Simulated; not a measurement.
Reactions of C2H7GeNO, SMILES `C[N](C)[Ge][OH]`.

Computed with an electronic-structure code on PBE0-D4/def2-TZVP structures; ΔE is electronic, products minus reactants. CBS: MP2 limit from def2 TZ/QZ plus the TZ coupled-cluster correction, frozen cores. This one scheme is used for every species, atoms too. Open shells (•) are unrestricted, without spin–orbit coupling. Spin–orbit coupling would lower the free atoms: a little for C, O; clearly for Ge. Elements past krypton have def2 core potentials. For Ge, In outer-core shells are correlated without core-valence functions, so the limit isn't a true one: a few kJ/mol of doubt a bond, and 10 to 20 or more in all where bonds break to atoms. Scalar relativity is left out up to krypton. One conformer a species, not always the lowest.

Task: Order these by ΔE at CCSD(T)/CBS, lowest first. (Estimate.)
A. `C[N](C)[Ge][OH]` + dimethylamine → `C[N](C)[Ge][N](C)C` + H₂O
B. `C[N](C)[Ge][OH]` → `C[N]1[CH2][GeH]1[OH]`
C. `C[N](C)[Ge][OH]` → 2 C• + Ge• + 7 H• + N• + O•
D. `C[N](C)[Ge][OH]` + CH₃SH → `C[S][Ge][OH]` + dimethylamine
E. `C[N](C)[Ge][OH]` + HCl → `[OH][Ge][Cl]` + dimethylamine
F. `C[N](C)[Ge][OH]` → `[OH][GeH]` + `C=NC`
G. `C[N](C)[Ge][OH]` + `[OH][In]([SH])[Cl]` → `[OH][Ge][OH]` + `C[N](C)[In]([SH])[Cl]`
H. `C[N](C)[Ge][OH]` + H₂ → `[OH][GeH]` + dimethylamine

Result: E (-60.0 kJ/mol), D (-27.3 kJ/mol), G (-1.7 kJ/mol), A (+26.7 kJ/mol), H (+73.5 kJ/mol), B (+171.2 kJ/mol), F (+202.3 kJ/mol), C (+4443.1 kJ/mol).

Largest T1 diagnostic: 0.016, for `[OH][GeH]`.

Wall times of runs on species here (2 to 19 atoms): PBE0-D4/def2-TZVP relaxation (15 runs), 0.15 to 56 s each on 2 to 4 threads, plus one NVIDIA H100 GPU for 3 of the runs; PBE0-D4/def2-TZVP vibrational analysis (10 runs), 0.15 s to 3 min each on 2 to 4 threads. They ran on various AMD EPYC, Arm Neoverse and Intel Xeon processors (where recorded). Some hosts and some GPUs were shared, so the times are rough. The program was a development build.
